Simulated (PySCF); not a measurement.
The PySCF input, for TeF4 held at a GFN2-xTB geometry that is nearly a square pyramid with Te at the apex (the free molecule's ground state is seesaw-shaped, so the dipole, charges and levels here belong to the pyramid):
```python
from pyscf import gto, scf, dft

mol = gto.Mole()
mol.atom = '''
    Te   -0.00525174   -0.00164746    0.34667291
    F     1.02454800    1.41419135   -0.47863460
    F     1.41932470   -1.01478931   -0.48419716
    F    -1.00937631   -1.40943202   -0.52286492
    F    -1.40415301    1.01954865   -0.51730235
'''
mol.basis = 'def2-svp'
mol.ecp = {'Te': 'def2-svp'}
mol.verbose = 3
mol.build()

mf = dft.RKS(mol)
mf.xc = 'm06'
mf.kernel()
```

Question: What does this run give for the HOMO energy, total energy, number of basis functions, HOMO-LUMO gap, dipole moment, Mulliken (on the basis functions themselves) charges in atom order?

Answer: 
```json
{
 "HOMO energy": "-10.74 eV",
 "total_energy": "-667.0229 Eh",
 "number_of_basis_functions": "82",
 "HOMO-LUMO gap": "8.60 eV",
 "dipole_moment": "4.77 D",
 "Mulliken (on the basis functions themselves) charges in atom order": "Te1 1.69, F2 -0.42, F3 -0.42, F4 -0.42, F5 -0.42"
}
```

Question: Roughly what does it cost on one core?

Answer: very roughly 11 core-seconds.
